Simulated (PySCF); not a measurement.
Compound: C₇H₁₅GeN.
Cartesian coordinates in Å at the PBE0-D3(BJ)/def2-SVP level; atoms count from 1:
```xyz
24
C7H15GeN angstrom
C      3.643    0.244   -0.401
N      3.315   -1.117   -0.096
C      2.148   -1.425    0.290
Ge     0.564   -0.261    0.562
C     -0.149    0.515   -1.095
C     -1.588    0.989   -0.880
C     -2.540   -0.092   -0.367
C     -2.252   -0.596    1.049
C     -0.933   -1.358    1.193
H      3.984    0.307   -1.447
H      4.498    0.559    0.220
H      2.818    0.969   -0.256
H      1.977   -2.498    0.499
H      0.860    0.865    1.581
H      0.493    1.335   -1.454
H     -0.118   -0.272   -1.869
H     -1.596    1.835   -0.169
H     -1.986    1.393   -1.827
H     -2.528   -0.948   -1.067
H     -3.568    0.304   -0.395
H     -3.088   -1.241    1.373
H     -2.258    0.267    1.739
H     -0.956   -2.272    0.575
H     -0.773   -1.683    2.233
```

All values: PBE0/pcSseg-1 (PySCF, non-relativistic), on one gas-phase PBE0-D3(BJ)/def2-SVP geometry that isn't relaxed in the solvent. The solvent is an IEF-PCM continuum (Bondi radii, 1.10 Å for H, scaled by 1.2). Only the electrostatic response of the medium enters. Spin–orbit coupling is left out although an atom past zinc is present.

| run | E − E(gas) (kcal/mol) | HOMO (eV) | HOMO–LUMO gap (eV) | dipole (D) |
| --- | --- | --- | --- | --- |
| gas | 0.00 | -6.57 | 6.00 | 1.82 |
| P | -2.82 | -6.65 | 6.07 | 2.23 |
| Q | -3.94 | -6.71 | 6.10 | 2.39 |

Question: The runs were made in acetonitrile and chloroform. Which run belongs to which solvent?

Answer: P = chloroform, Q = acetonitrile. The dielectric constants are 4.711 (chloroform), 35.69 (acetonitrile), and the energy falls further as ε rises. In this model the ground state sees the solvent through ε alone.

Question: How constant is the ratio of the lowering to (ε − 1)/(2ε + 1)?

Answer: 
```csv
solvent,(ε − 1)/(2ε + 1),E − E(gas) (kcal/mol),ratio (kcal/mol),polarisation term (kcal/mol)
chloroform,0.356,-2.82,-7.9,-3.13
acetonitrile,0.479,-3.94,-8.2,-4.56
```

The ratio changes by +3.8 % in size from chloroform to acetonitrile. The polarisation term is half the interaction of the solute with the induced surface charges.

Hardware: one thread of an Arm Neoverse N1, no GPU, shared host with 64 logical CPUs at a one-minute load of 60. Cost: 1.9 min of wall time, 1.4 GiB resident at most. This is the whole shielding run at PBE0/pcSseg-1 in acetonitrile, SCF included.
